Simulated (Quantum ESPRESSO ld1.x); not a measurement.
Cf LXXXII, configuration [Ne] 3s2 3p5. Calculated with ld1.x of Quantum ESPRESSO 7.5: scalar-relativistic Kohn-Sham, revPBE, spin-unpolarised, spherical densities, point nucleus.

Normalised radial functions P(r) = r R(r), r in bohr:

```
   r/bohr * 1s, o 2s (the largest magnitude, 7.83, reaches the edge; | marks zero, & curves that meet)
0.0006458                             |   o     *
0.0008145                             |   o      *
 0.001027                             |    o       *
 0.001295                             |     o        *
 0.001634                             |     o          *
  0.00206                             |      o           *
 0.002577                             |       o            *
  0.00325                             |       o              *
 0.004099                             |        o               *
  0.00517                             |        o                *
 0.006519                             |       o                  *
 0.008222                             |      o                   *
  0.01037                             |    o                    *
  0.01308                             | o                    *
  0.01649                           o |                   *
   0.0208                       o     |              *
  0.02623                  o          |          *
  0.03308               o             |     *
  0.04138             o               |  *
  0.05218              o              |*
  0.06581                 o           *
    0.083                     o       *
   0.1047                         o   *
    0.132                           o *
   0.1665                             &
   0.2099                             &
   0.2647                             &
   0.3339                             &
   0.4211                             &
    0.531                             &
   0.6697                             &
```

1s: eigenvalue -143421 eV, 0 radial nodes, <r> = 0.0124 bohr, 90 % of the charge inside 0.0231 bohr. 2s: eigenvalue -33392 eV, 1 radial node at r = 0.0149 bohr, <r> = 0.0515 bohr, 90 % of the charge inside 0.0806 bohr.

Timing: the calculation behind this needed 0.97 s on one thread of Intel Xeon at 2.6 GHz. The host was shared, so the time is rough.
